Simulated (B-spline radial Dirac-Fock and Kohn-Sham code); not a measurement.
# Form factor and incoherent scattering function of Ge¹⁴⁺

System: germanium as Ge¹⁴⁺ in the configuration [Ne] 3s2 3p6.

Input file task.json (cfg lists n, l and occupation; rrms is the nuclear radius in fm):

```json
{"items": [{
  "Z": 32,
  "q": 14,
  "cfg": [[1, 0, 2], [2, 0, 2], [2, 1, 6], [3, 0, 2], [3, 1, 6]],
  "A": 74,
  "rrms": 4.0742,
  "do": ["scatter"],
  "s": [0.0, 0.07, 0.09, 0.11, 0.13, 0.17, 0.21, 0.25, 0.32, 0.39, 0.48, 0.6, 0.74, 0.91, 1.13, 1.39, 1.72, 2.13, 2.63, 3.25, 4.02, 4.97, 6.14],
  "pz": [0, 0.1, 0.2, 0.3, 0.4, 0.5, 0.6, 0.8, 1.0, 1.2, 1.4, 1.6, 1.8, 2.0, 2.5, 3.0, 4.0, 5.0, 7.0, 10.0, 15.0, 20.0, 30.0, 40.0, 60.0, 100.0],
  "hv_scatter": [2000, 8047.8, 10000, 20000, 30000, 200000, 500000, 1000000]
}]}
```

Launch: `python xray_run.py task.json out`

The computed values come from a B-spline atomic structure program: Dirac-Fock orbitals of the configuration average with a finite nucleus. f₀ is the Fourier transform of the spherical electron density, S the Waller-Hartree incoherent function, and s = sin θ/λ. The electron scattering factor follows from the Mott-Bethe formula f_e = 0.023934 Å⁻¹·(Z − f₀)/s².

```csv
s (Å⁻¹),f₀,S,f_e (Å)
0,18.000,0.000,–
0.07,17.887,0.126,68.936
0.09,17.813,0.207,41.919
0.11,17.723,0.307,28.241
0.13,17.614,0.425,20.373
0.17,17.349,0.712,12.133
0.21,17.022,1.059,8.129
0.25,16.641,1.456,5.882
0.32,15.863,2.239,3.772
0.39,14.981,3.087,2.678
0.48,13.764,4.198,1.894
0.6,12.133,5.605,1.321
0.74,10.404,7.049,0.944
0.91,8.730,8.495,0.673
1.13,7.270,9.941,0.464
1.39,6.233,11.208,0.319
1.72,5.327,12.433,0.216
2.13,4.299,13.641,0.146
2.63,3.166,14.742,0.100
3.25,2.184,15.632,0.068
4.02,1.552,16.295,0.045
4.97,1.218,16.808,0.030
6.14,1.005,17.235,0.020
```

f₀ starts at the number of electrons, 18, and has fallen to half at s ≈ 0.88 Å⁻¹. The sum of ⟨r²⟩ over the electrons is 3.152 bohr². For an ion f_e diverges as s goes to zero, because of the net charge.
